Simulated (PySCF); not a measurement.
Consider `C=CP(C)(=S)C=C` (C5H9PS). Numbering: `[CH2:1]=[CH:2][P:3]([CH3:4])(=[S:5])[CH:6]=[CH2:7]`

Energies: PBE0-D3(BJ)/ma-def2-SVP (PySCF, density fitting, integration grid level 2) on GFN2-xTB structures. The prefix ma- adds one diffuse s and one diffuse p function on all atoms but H. Zero-point and thermal terms (298.15 K, 1 bar) come from unscaled GFN2-xTB harmonic frequencies, with soft modes damped to free rotors in the entropy.

Task: Rank these of its positions by gas-phase deprotonation enthalpy, most acidic first.
A. C2 (alkene carbon)
B. C1 (alkene carbon)

Result: A (1564 kJ/mol), B (1645 kJ/mol).

Not ranked, since the method can't order them against a listed neighbour: C4 (1575 kJ/mol).

Task: For C1 (alkene carbon), what are ΔE (electronic) and ΔG(298 K) of the loss of the proton?

Result: ΔE = 1680 and ΔG = 1612 kJ/mol, beside ΔH = 1645 kJ/mol. The product is `[CH-]=CP(C)(=S)C=C`.

Task: Of those listed, which site of deprotonation is favoured in DMF (IEF-PCM), and by how much?

Result: C2 (alkene carbon), by 47 kJ/mol over C1 (alkene carbon); the gas phase favours the same one.

Note: ma-def2-SVP is a small basis, whose errors can reach tens of kJ/mol; the order of C2 and C4 is undecided: the gaps lie inside the method's error (some 20 kJ/mol, one structure a species); one E/Z form of each vinyl-type anion was tried, and another may lie lower.

Time and hardware: the PySCF run behind this (16 atoms in its input) took 4.7 min of wall time on one thread of Intel Xeon at 2.5 GHz, with a peak memory of 0.76 GiB. The host was shared with other jobs, which can slow a run.
